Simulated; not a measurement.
Ideal-gas functions of FH3OSiZn, SMILES `F[SiH2][O][ZnH]` at 800 K and 1 bar, from a frequency run at PBE0-D4/def2-TZVP.

Molar mass 131.5 g/mol, point group Cs (symmetry number 1), electronic degeneracy 1, moments of inertia 43.651, 320.819, 358.403 u Å². Harmonic wavenumbers (cm⁻¹, unscaled): 47, 49, 340, 468, 477, 500, 704, 734, 852, 943, 990, 1084, 2010, 2231, 2234.

Use S(trans) = R[1.5 ln M + 2.5 ln T − 1.1517]; rotational temperatures θ = 24.2544 K / I; S(rot) = R[ln(√π/σ · √(T³/θAθBθC)) + 1.5]; for each mode x = 1.438777 ν̃/T, S = R[x/(eˣ − 1) − ln(1 − e⁻ˣ)] and H = RT x/(eˣ − 1); 1 cm⁻¹ = 0.0119627 kJ/mol; R = 8.31446 J/(mol·K).

Q: By hand: the entropy, in J/(mol·K).

A: Translation 190.2. Rotation: θ = 0.5556, 0.0756, 0.0677 K, giving 125.0. Vibration, mode by mode: 28.86, 28.51, 12.53, 9.99, 9.84, 9.47, 6.89, 6.58, 5.53, 4.85, 4.54, 3.97, 1.06, 0.77, 0.76, in all 134.2. Electronic 0.0. Sum 449.4 J/(mol·K).

Q: By hand: H − E and G − E in kJ/mol, counted from the electronic energy.

A: Zero-point energy ½ × 13663 × 0.0119627 = 81.7; thermal vibration 48.2; translation, rotation and pV give 4 RT = 26.6. H − E = 156.5 kJ/mol, and G − E = 156.5 − 800 × 449.4/1000 = -203.0 kJ/mol.

Vibration gives 30 % of the entropy, 57.4 J/(mol·K) of it from the modes under 150 cm⁻¹: soft modes count most, and the harmonic formula is weakest for them. The sum counts one conformer and one mirror image; others add a mixing term.

Wall-clock times of runs on this molecule (7 atoms): PBE0-D4/def2-TZVP relaxation, 41 s; PBE0-D4/def2-TZVP vibrational analysis, 86 s. They ran on 2 threads of AMD EPYC 9B14. The hosts were shared, and the program was a development build.
